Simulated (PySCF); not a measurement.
C2H3BClSe (charge -1).
Z-matrix (Å and degrees, PBE0-D3(BJ)/def2-SVP geometry), rows numbered from 1:
```
Cl
B   1  1.7961
C   2  1.4943  1  126.32
C   3  1.3963  2  133.62  1     0.01
Se  4  1.8245  3  132.88  2     0.06
H   2  1.2204  1  112.83  3  -179.98
H   3  1.1026  2  113.55  1  -179.95
H   4  1.1040  3  113.95  2  -179.94
```

Theory: PBE0-D3(BJ)/def2-SVP geometry optimisation, gas phase (PySCF).

Take the most abundant isotopes and a rigid rotor. The values belong to one conformer with, in the numbering `[Cl:1][BH:2]/[CH:3]=[CH:4]\[Se-:5]`, Cl1–B2–C3–C4 0°.

Question: Give the principal moments of inertia and the rotational constants in cm⁻¹.

Answer: Ia = 112.77, Ib = 402.16, Ic = 514.93 u·Å²; 505379 MHz·u·Å²/I gives 4482, 1257 and 981.5 MHz, that is A = 0.14949, B = 0.04192, C = 0.03274 cm⁻¹.

Question: Classify the top.

Answer: An asymmetric top: κ = (2 × 1257 − 4482 − 981.5)/(4482 − 981.5) = -0.84.

Question: Is it planar, by Δ = Ic − Ia − Ib?

Answer: Planar: Δ = Ic − Ia − Ib = 0.00 u·Å². For a rigid frame Δ = −2 Σ m c², so it vanishes when all atoms lie in the ab plane; here none is more than 0.01 Å from it.

Question: Give the coordinates in the principal-axis frame, origin at the centre of mass.

Answer: The sense of each axis is arbitrary; atoms in the order of the calculation.
| atom | mass (u) | a (Å) | b (Å) | c (Å) |
| --- | --- | --- | --- | --- |
| Cl1 | 34.969 | -2.276 | 0.844 | 0.000 |
| B2 | 11.009 | -2.098 | -0.943 | 0.000 |
| C3 | 12.000 | -0.813 | -1.705 | 0.000 |
| C4 | 12.000 | 0.531 | -1.326 | -0.001 |
| Se5 | 79.917 | 1.364 | 0.297 | 0.000 |
| H6 | 1.008 | -3.171 | -1.525 | 0.001 |
| H7 | 1.008 | -0.949 | -2.799 | 0.000 |
| H8 | 1.008 | 1.236 | -2.176 | -0.002 |

Question: Predict some low-J microwave lines.

Answer: The dipole components (about the centre of mass, as the species is charged) are |μa| = 0.95 D, |μb| = 0.31 D, |μc| = 0.00 D; the mirror of this Cs structure is the ab plane, so μc vanishes by symmetry and there are no c-type lines. Intensities carry the squares of the components, which stand as 1.00 : 0.11 (a : b). Some lines, for components of 0.1 D or more:

```tsv
type	branch	J(Ka,Kc)	MHz	lower level (cm⁻¹)
b	Q	1(1,0) ← 1(0,1)	3500	0.075
b	R	3(0,3) ← 2(1,2)	3681	0.322
b	Q	2(1,1) ← 2(0,2)	3792	0.223
a	R	2(1,2) ← 1(1,1)	4201	0.182
a	R	2(1,1) ← 1(1,0)	4751	0.191
b	R	1(1,1) ← 0(0,0)	5463	0.000
b	R	4(0,4) ← 3(1,3)	6177	0.532
a	R	3(2,1) ← 2(2,0)	6781	0.673
b	Q	3(2,1) ← 3(1,2)	9357	0.587
b	Q	2(2,0) ← 2(1,1)	9692	0.350
b	Q	3(2,2) ← 3(1,3)	10923	0.532
b	Q	4(2,3) ← 4(1,4)	11493	0.811
b	R	2(2,0) ← 1(1,1)	14718	0.182
b	Q	3(3,0) ← 3(2,1)	16739	0.899
b	Q	4(3,2) ← 4(2,3)	16868	1.195
b	Q	4(4,1) ← 4(3,2)	23509	1.757
```

No PBE0-D3(BJ)/def2-SVP frequencies stand behind this structure, so it isn't proved a minimum. The geometry's basis has no diffuse functions, a weakness for an anion. These are rigid-rotor constants of the computed structure; measured ground-state constants (B0) also hold zero-point vibration. Quadrupole hyperfine structure (11B, 35Cl) is left out.

Run time: the PBE0-D3(BJ)/def2-SVP geometry optimisation behind this (8 atoms in its input) needed 24 s of wall time on one thread of Intel Xeon Platinum 8375C, with a peak memory of 0.59 GiB. The host was shared with other jobs.
